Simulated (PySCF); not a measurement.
Cartesian coordinates in Å; atom numbers follow the order of the lines, from 1:
```xyz
19

C     3.162   -0.226    1.758
C     2.066    0.463    1.504
C     0.702   -0.132    1.354
C     0.132    0.138   -0.041
C    -1.271   -0.455   -0.205
C    -1.809   -0.196   -1.576
C    -2.902    0.496   -1.834
H     4.127    0.243    1.849
H     3.139   -1.296    1.891
H     2.116    1.537    1.372
H     0.034    0.308    2.100
H     0.746   -1.208    1.532
H     0.087    1.215   -0.215
H     0.799   -0.293   -0.791
H    -1.221   -1.535   -0.036
H    -1.941   -0.026    0.544
H    -1.223   -0.611   -2.386
H    -3.250    0.666   -2.839
H    -3.502    0.921   -1.046
```

Geometry: GFN2-xTB; GIAO absolute shieldings from PySCF, gas phase, non-relativistic, averaged over equivalent atoms.

At PBE0/STO-3G (47 basis functions, 4.8 s wall time on 1 thread of an Arm Neoverse V1, shared host):
| atoms | σ (ppm) |
| --- | --- |
| C2/C6 | 123.2 |
| C1/C7 | 133.0 |
| C3/C5 | 201.8 |
| C4 | 206.8 |
| H10/H17 | 27.54 |
| H8/H18 | 27.78 |
| H9/H19 | 27.91 |
| H11/H12/H15/H16 | 31.28 |
| H13/H14 | 32.06 |

Question: Predict the values at PBE0/pcSseg-1 on the same geometry.

Answer: 
```csv
atoms,σ at PBE0/pcSseg-1,change
C2/C6,38.3,-84.9
C1/C7,66.4,-66.6
C3/C5,144.9,-56.9
C4,150.1,-56.7
H10/H17,25.51,-2.03
H8/H18,26.49,-1.29
H9/H19,26.32,-1.59
H11/H12/H15/H16,29.62,-1.66
H13/H14,30.36,-1.70
```

The largest change is at C2/C6 (alkene CH). Cost: 179 basis functions, 23 s wall time on 1 thread of an Arm Neoverse V1, shared host. The order of the carbon signals is the same at both levels.
